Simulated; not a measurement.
Reactions of H₈N₂O₃Si₂ (`N[SiH](O)[Si](N)(O)O`).

Gas-phase electronic energies from the program, PBE0-D4/def2-TZVP geometries. CCSD(T)/CBS is the MP2 limit (def2-TZVPP, def2-QZVPP) plus CCSD(T) − MP2 in def2-TZVPP, frozen cores. This one scheme is used for every species. DFT in def2-TZVPP. def2 core potentials past Kr. For Ge, Sn outer-core shells are correlated without core-valence functions, which leaves a few kJ/mol of doubt a bond. Scalar relativity is left out up to krypton. Each species was taken in one conformer, which may not be the lowest.

| reaction | PBE0-D4 (eV) | PBE-D4 (eV) | HF/CBS(def2) (eV) | CCSD(T)/CBS(def2) (eV) |
| --- | --- | --- | --- | --- |
| `N[SiH](O)[Si](N)(O)O` + NH₃ → `N[SiH](N)O` + `N[SiH](O)O` | -0.72 | -0.62 | -1.16 | -0.88 |
| `N[SiH](O)[Si](N)(O)O` + `N[SiH2][SnH3]` → `N[SiH](O)[SnH3]` + `N[SiH2][Si](N)(O)O` | 0.10 | 0.10 | 0.09 | 0.10 |
| `N[SiH](O)[Si](N)(O)O` + `N[SiH](N)F` → `N[Si@H](O)N[Si@@H](N)F` + `N[SiH](O)O` | -0.92 | -0.83 | -1.15 | -1.04 |
| `N[SiH](O)[Si](N)(O)O` + `N[SiH2]OC=O` → `N[SiH2]O[SiH](N)O` + `N[Si](O)(O)C=O` | -0.95 | -0.83 | -1.31 | -1.21 |
| `N[SiH](O)[Si](N)(O)O` + `C=CF` → `C=C[Si](N)(O)O` + `N[SiH](O)F` | -2.40 | -2.23 | -2.88 | -2.69 |
| `N[SiH](O)[Si](N)(O)O` + `[NH2][GeH2][NH][SiH](N)F` → `N[Si@H](O)N[Si@@H](N)F` + `[NH2][GeH2][Si](N)(O)O` | -0.74 | -0.71 | -0.73 | -0.73 |
| `N[SiH](O)[Si](N)(O)O` + `O[SiH2][SiH3]` → `N[Si](O)(O)O` + `N[SiH](O)[SiH2][SiH3]` | -0.59 | -0.52 | -0.64 | -0.59 |
| `N[SiH](O)[Si](N)(O)O` + `[SiH3]S` → `N[SiH](O)S[SiH3]` + `N[SiH](O)O` | -0.84 | -0.77 | -1.04 | -0.94 |
| `N[SiH](O)[Si](N)(O)O` + `O=CCCl` → `N[SiH](O)CCl` + `N[Si](O)(O)C=O` | -0.11 | -0.06 | -0.28 | -0.23 |
| `N[SiH](O)[Si](N)(O)O` + `N[SiH2]O[SiH](N)Cl` → `N[SiH2]O[Si](N)(O)O` + `N[Si@H](Cl)[Si@@H](N)O` | -0.21 | -0.21 | -0.15 | -0.18 |

Largest T1 diagnostic: 0.015, for `N[SiH2]OC=O`.

Wall-clock times of runs on species here (4 to 15 atoms): PBE-D4/def2-TZVPP single point (27 runs), 0.85 to 12 s each on 2 to 4 threads, plus one NVIDIA H100 GPU for 11 of the runs; PBE0-D4/def2-TZVP vibrational analysis (13 runs), 7.5 s to 3.9 min each on 2 to 4 threads. They ran on various AMD EPYC, Arm Neoverse and Intel Xeon processors (where recorded). Some hosts and some GPUs were shared with other jobs. The program was a development build.
